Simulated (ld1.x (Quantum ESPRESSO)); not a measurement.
## Ra (Z = 88) TM: all-electron and pseudo phase curves

radium, norm-conserving Troullier–Martins (Kleinman–Bylander form), made with ld1.x (Quantum ESPRESSO) 7.5 (PBE, scalar-relativistic). Core [Xe] 4f14 5d10, reference 6s2 6p6 6d0 7s0 7p0 (charge +2). Waves: 6s (bound): rc 2.60 bohr; 6p (bound): rc 3.35 bohr; 6d (bound, empty): rc 4.20 bohr. Local part: the d channel. Core correction: none.

The phase is arctan(r·u′/u) with u = r·R(r), unwrapped; energies in Ry, scanned from -5 to 5 Ry. A pole is an energy at which the radial function vanishes at the test radius. The pseudo phase is shifted by a multiple of π to meet the all-electron one at the reference energy, and phase errors are pseudo minus all-electron; the curves can meet again beyond the range given. Levels narrower than the energy grid can be missing from the lists of poles. n/a: not evaluated, since a narrow level or a reset projector energy made the automatic matching unsafe.

```json
{"channel": "s", "radius (bohr)": "4.56", "reference energy (Ry)": "-3.47", "poles, all-electron": "-0.40, 2.70", "poles, pseudo": "-0.67, 1.37, 4.69", "unbroken range about the reference energy with phases within 0.05 rad": "n/a", "phase error 1 Ry above the reference energy (rad)": "n/a"}
{"channel": "p", "radius (bohr)": "4.56", "reference energy (Ry)": "-2.11", "poles, all-electron": "-2.09, 0.37, 3.74", "poles, pseudo": "-2.09, 0.26, 3.16", "unbroken range about the reference energy with phases within 0.05 rad": "below -0.8", "phase error 1 Ry above the reference energy (rad)": "-0.008"}
{"channel": "d", "radius (bohr)": "4.56", "reference energy (Ry)": "-0.86", "poles, all-electron": "-0.66, 1.68", "poles, pseudo": "-0.66, 1.55, 4.81", "unbroken range about the reference energy with phases within 0.05 rad": "below 0.1", "phase error 1 Ry above the reference energy (rad)": "-0.053"}
```

Phases in the s channel:

```
E (Ry)  all-electron   pseudo
 -5.00         1.459    1.459
 -4.48         1.451    1.451
 -3.96         1.439    1.439
 -3.44        -1.701   -1.701
 -2.92        -1.735   -1.735
 -2.40        -1.768   -1.769
 -1.88        -1.835   -1.838
 -1.36        -2.081   -2.148
 -0.84        -4.353   -4.578
 -0.32        -4.738   -4.870
  0.20        -4.882   -5.555
  0.72        -5.232   -7.644
  1.24        -7.348   -7.829
  1.76        -7.716   -7.920
  2.28        -7.810   -8.054
  2.80        -7.863   -9.258
  3.32        -7.910  -10.786
  3.84        -7.974  -10.918
  4.36        -8.142  -10.972
  4.88       -10.010  -11.009
```

Cost: the calculation behind this took 1.7 s on one thread (processor not recorded).
